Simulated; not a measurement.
All-electron atom: Fl I in [Rn] 5f14 6d10 7s2 7p2 (a chosen configuration; the ground configuration is not known). Method: scalar-relativistic Kohn-Sham, LDA (Slater exchange, Perdew-Wang correlation), spin-polarised, spherical densities, point nucleus; open shells are filled with parallel spins first (spin-orbit coupling, left out, can overturn this in heavy ions); computed with a radial shooting solver on a logarithmic mesh with Libxc functionals.

Normalised radial functions P(r) = r R(r), r in bohr:

r,6p down,7s up
0.001903,0.0180,0.0766
0.0031,0.0365,0.0781
0.005051,0.0714,0.0625
0.008228,0.1301,0.0188
0.0134,0.2076,-0.0521
0.02184,0.2508,-0.1081
0.03557,0.1318,-0.0567
0.05795,-0.1985,0.1108
0.0944,-0.2935,0.0961
0.1538,0.2910,-0.1881
0.2505,0.2225,0.0408
0.4081,-0.6489,0.2171
0.6648,0.3651,-0.3915
1.083,1.1420,0.0995
1.764,0.4339,0.7969
2.874,0.0396,0.5067
4.682,0.0006,0.1041
7.628,0.0000,0.0052
12.43,0.0000,0.0000

6p down: eigenvalue -77.539 eV, 4 radial nodes at r = 0.0442, 0.125, 0.279, 0.595 bohr, <r> = 1.10 bohr, 90 % of the charge inside 1.57 bohr. 7s up: eigenvalue -16.222 eV, 6 radial nodes at r = 0.00950, 0.0426, 0.112, 0.241, 0.487, 1.03 bohr, <r> = 2.16 bohr, 90 % of the charge inside 3.13 bohr.

Cost: the calculation behind this needed 0.51 s on one thread (processor not recorded).
